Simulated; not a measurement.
By single points with CAM-B3LYP-D3(BJ)/def2-SVP this is an excited spin state. This state lies 0.53 eV above the broken-symmetry singlet at the restricted geometry.

Species: bisanthene `c1cc2cc3cccc4c5cccc6cc7cccc8c(c1)c2c(c34)c(c78)c65` (charge 0, multiplicity 3).

Method: CAM-B3LYP-D3(BJ)/def2-SVP // PBE-D3(BJ)/def2-SVP.

Input:
```yaml
crystal:
  periodic: [false, false, false]
  atoms:
    - { symbol: C, position_ang: [-3.684529, -2.88435, -0.004968] }
    - { symbol: C, position_ang: [-2.470885, -3.578147, -0.005012] }
    - { symbol: C, position_ang: [-1.238171, -2.873418, -0.003565] }
    - { symbol: C, position_ang: [0.002079, -3.556484, -0.003413] }
    - { symbol: C, position_ang: [1.241534, -2.871977, -0.001632] }
    - { symbol: C, position_ang: [2.47507, -3.57527, -0.001313] }
    - { symbol: C, position_ang: [3.6879, -2.880059, 0.000654] }
    - { symbol: C, position_ang: [3.702759, -1.481537, 0.002306] }
    - { symbol: C, position_ang: [2.495488, -0.726777, 0.001875] }
    - { symbol: C, position_ang: [2.494639, 0.729679, 0.0033] }
    - { symbol: C, position_ang: [3.701029, 1.485844, 0.005369] }
    - { symbol: C, position_ang: [3.684536, 2.884347, 0.006476] }
    - { symbol: C, position_ang: [2.470895, 3.578145, 0.005527] }
    - { symbol: C, position_ang: [1.238182, 2.873417, 0.003524] }
    - { symbol: C, position_ang: [-0.002071, 3.556479, 0.002491] }
    - { symbol: C, position_ang: [-1.241525, 2.871971, 0.000745] }
    - { symbol: C, position_ang: [-2.47506, 3.575264, -0.000252] }
    - { symbol: C, position_ang: [-3.687891, 2.880051, -0.001728] }
    - { symbol: C, position_ang: [-3.702749, 1.481528, -0.00231] }
    - { symbol: C, position_ang: [-2.495476, 0.726772, -0.001556] }
    - { symbol: C, position_ang: [-2.494626, -0.729682, -0.002451] }
    - { symbol: C, position_ang: [-3.701018, -1.485845, -0.003713] }
    - { symbol: C, position_ang: [-1.24821, -1.428279, -0.002208] }
    - { symbol: C, position_ang: [0.00042, -0.712882, -0.000561] }
    - { symbol: C, position_ang: [1.249887, -1.426823, -0.000094] }
    - { symbol: C, position_ang: [-0.00041, 0.712877, 0.000653] }
    - { symbol: C, position_ang: [-1.249874, 1.426822, -0.000035] }
    - { symbol: C, position_ang: [1.248221, 1.428275, 0.002477] }
    - { symbol: H, position_ang: [-4.634897, -3.439311, -0.006033] }
    - { symbol: H, position_ang: [-2.453573, -4.678801, -0.006102] }
    - { symbol: H, position_ang: [0.002719, -4.657817, -0.004603] }
    - { symbol: H, position_ang: [2.459033, -4.675942, -0.002596] }
    - { symbol: H, position_ang: [4.638916, -3.433911, 0.001124] }
    - { symbol: H, position_ang: [4.670594, -0.963991, 0.003908] }
    - { symbol: H, position_ang: [4.669467, 0.969427, 0.006094] }
    - { symbol: H, position_ang: [4.634905, 3.439307, 0.007905] }
    - { symbol: H, position_ang: [2.453578, 4.678799, 0.006338] }
    - { symbol: H, position_ang: [-0.002712, 4.657812, 0.003128] }
    - { symbol: H, position_ang: [-2.459026, 4.675937, 0.000158] }
    - { symbol: H, position_ang: [-4.638908, 3.433902, -0.00256] }
    - { symbol: H, position_ang: [-4.670582, 0.963978, -0.003482] }
    - { symbol: H, position_ang: [-4.669456, -0.969426, -0.003662] }
basis:
  gaussian: { orbitals: def2-svp }
hamiltonian:
  xc: cam_b3lyp
  dispersion: d3bj
output:
  orbitals: { seedname: orb }
  forces: true
scf:
  lower_state_search: light
magnetization:
  spin_polarized: true
  initial_magnetization: 2
```

Output:

```
Functional definition: CAM-B3LYP
4814 factors; integrals over basis functions are off by at most 1.6e-3 eV
1087 factors; integrals over basis functions are off by at most 7.7e-6 eV
mean field evaluation 1: about -29214.3722 eV, gradient 4.6e1 eV
mean field evaluation 2: about -29221.9082 eV, gradient 3.0e1 eV
mean field evaluation 4: about -29226.5704 eV, gradient 4.0e0 eV
mean field evaluation 8: about -29227.5400 eV, gradient 6.6e-1 eV
mean field evaluation 16: about -29227.5553 eV, gradient 1.3e-2 eV
mean field evaluation 32: about -29226.5190 eV, gradient 3.4e0 eV
mean field -29227.55532156 eV, -1074.0928469187 hartree, gradient 5.8e-5 eV, S^2 2.125598; 4 other end points of the search recorded, 0 dependent functions left out
reference -29227.55553656 eV, -1074.0928548198 hartree; 92, 90 occupied and 370, 372 virtual orbitals, 4814 factors
Total energy: -29229.22170722 eV, -1074.1540854621 hartree
Atom 0 at    -3.684529    -2.884350    -0.004968 Å, force     0.116930     0.313988    -0.000093 eV/Å
Atom 1 at    -2.470885    -3.578147    -0.005012 Å, force     0.185374     0.216629     0.000419 eV/Å
Atom 2 at    -1.238171    -2.873418    -0.003565 Å, force    -0.292606     0.077472    -0.000168 eV/Å
Atom 3 at     0.002079    -3.556484    -0.003413 Å, force     0.000105    -0.087118     0.000129 eV/Å
Atom 4 at     1.241534    -2.871977    -0.001632 Å, force     0.292486     0.077952     0.000008 eV/Å
Atom 5 at     2.475070    -3.575270    -0.001313 Å, force    -0.185825     0.216439     0.000059 eV/Å
Atom 6 at     3.687900    -2.880059     0.000654 Å, force    -0.117158     0.313818     0.001200 eV/Å
Atom 7 at     3.702759    -1.481537     0.002306 Å, force    -0.058646    -0.295584    -0.000676 eV/Å
Atom 8 at     2.495488    -0.726777     0.001875 Å, force    -0.295163    -0.296529    -0.000561 eV/Å
Atom 9 at     2.494639     0.729679     0.003300 Å, force    -0.295540     0.296204    -0.000233 eV/Å
Atom 10 at     3.701029     1.485844     0.005369 Å, force    -0.059047     0.295494     0.000099 eV/Å
Atom 11 at     3.684536     2.884347     0.006476 Å, force    -0.116794    -0.313905    -0.001081 eV/Å
Atom 12 at     2.470895     3.578145     0.005527 Å, force    -0.185480    -0.216589    -0.000333 eV/Å
Atom 13 at     1.238182     2.873417     0.003524 Å, force     0.292513    -0.077617     0.000372 eV/Å
Atom 14 at    -0.002071     3.556479     0.002491 Å, force    -0.000011     0.087164     0.000149 eV/Å
Atom 15 at    -1.241525     2.871971     0.000745 Å, force    -0.292426    -0.077809    -0.000395 eV/Å
Atom 16 at    -2.475060     3.575264    -0.000252 Å, force     0.185725    -0.216450     0.000311 eV/Å
Atom 17 at    -3.687891     2.880051    -0.001728 Å, force     0.117179    -0.313796    -0.000455 eV/Å
Atom 18 at    -3.702749     1.481528    -0.002310 Å, force     0.058682     0.295619     0.000175 eV/Å
Atom 19 at    -2.495476     0.726772    -0.001556 Å, force     0.295205     0.296613     0.000533 eV/Å
Atom 20 at    -2.494626    -0.729682    -0.002451 Å, force     0.295474    -0.296252    -0.000341 eV/Å
Atom 21 at    -3.701018    -1.485845    -0.003713 Å, force     0.058986    -0.295601    -0.000139 eV/Å
Atom 22 at    -1.248210    -1.428279    -0.002208 Å, force    -0.436052    -0.002115    -0.000043 eV/Å
Atom 23 at     0.000420    -0.712882    -0.000561 Å, force    -0.000313     0.709464     0.000686 eV/Å
Atom 24 at     1.249887    -1.426823    -0.000094 Å, force     0.435998    -0.001750     0.000486 eV/Å
Atom 25 at    -0.000410     0.712877     0.000653 Å, force     0.000402    -0.709385    -0.000850 eV/Å
Atom 26 at    -1.249874     1.426822    -0.000035 Å, force    -0.436138     0.001492    -0.000473 eV/Å
Atom 27 at     1.248221     1.428275     0.002477 Å, force     0.436091     0.002147     0.000715 eV/Å
Atom 28 at    -4.634897    -3.439311    -0.006033 Å, force     0.265763     0.160116     0.000500 eV/Å
Atom 29 at    -2.453573    -4.678801    -0.006102 Å, force    -0.010166     0.312145     0.000365 eV/Å
Atom 30 at     0.002719    -4.657817    -0.004603 Å, force    -0.000181     0.317691     0.000412 eV/Å
Atom 31 at     2.459033    -4.675942    -0.002596 Å, force     0.009852     0.312119     0.000482 eV/Å
Atom 32 at     4.638916    -3.433911     0.001124 Å, force    -0.265969     0.159811    -0.000567 eV/Å
Atom 33 at     4.670594    -0.963991     0.003908 Å, force    -0.288089    -0.175611    -0.000564 eV/Å
Atom 34 at     4.669467     0.969427     0.006094 Å, force    -0.288272     0.175257    -0.000245 eV/Å
Atom 35 at     4.634905     3.439307     0.007905 Å, force    -0.265789    -0.160115     0.000021 eV/Å
Atom 36 at     2.453578     4.678799     0.006338 Å, force     0.010198    -0.312139    -0.000312 eV/Å
Atom 37 at    -0.002712     4.657812     0.003128 Å, force     0.000177    -0.317671    -0.000142 eV/Å
Atom 38 at    -2.459026     4.675937     0.000158 Å, force    -0.009835    -0.312132     0.000033 eV/Å
Atom 39 at    -4.638908     3.433902    -0.002560 Å, force     0.265989    -0.159815     0.000508 eV/Å
Atom 40 at    -4.670582     0.963978    -0.003482 Å, force     0.288076     0.175624     0.000251 eV/Å
Atom 41 at    -4.669456    -0.969426    -0.003662 Å, force     0.288295    -0.175278    -0.000243 eV/Å
Dipole moment:    -0.000003    -0.000000    -0.000053 e Å
```

Cost: around 5 core-minutes (rough).
